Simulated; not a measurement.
```yaml
crystal:
  periodic: [false, false, false]
  atoms:
    - {symbol: Zn, position_ang: [0.002369, 0.002917, -0.000018]}
    - {symbol: C, position_ang: [0.004199, 0.011413, 1.890063]}
    - {symbol: N, position_ang: [-0.000596, 0.015447, 3.050969]}
    - {symbol: C, position_ang: [-0.001089, -0.009290, -1.890076]}
    - {symbol: N, position_ang: [-0.004883, -0.020487, -3.050939]}
basis:
  gaussian: {orbitals: def2-TZVPP, final_grid: {core_spheres: 5, valence_spheres: 4, degree: 11}}
hamiltonian: {xc: {name: BHLYP}, dispersion: d4, pseudopotentials: {relativity: scalar}}
outputs: {forces: true}
output: {forces: true}
```

```sh
$ dft run in.yaml --threads 4 --pin off --events-out ev --progress --plain --max-ram 3916MiB
```

Predict how the program answers.

The program refused the input. The input holds a key that doesn't belong there.
```
Error: YAML parse error: error: line 12 column 1: unknown field `outputs`, expected one of crystal, accuracy, basis, kpoints, hamiltonian, magnetization, projection, total_charge, correlation, batch, efield, external_charges, scf, relax, neb, saddle, md, ramp, phonons, dielectric, real_time, elastic, magnetic_configurations, gw, evaluate, workflow, output, checkpoint, execution
10 |   gaussian: {orbitals: def2-TZVPP, final_grid: {core_spheres: 5, …
11 | hamiltonian: {xc: {name: BHLYP}, dispersion: d4, pseudopotentials…
12 | outputs: {forces: true}
13 | output: {forces: true}
```

The run behind this (5 atoms in its input) lasted 0.05 s of wall time on 4 threads of Arm Neoverse V1. The host was shared, so the time is rough. The program was a development build.
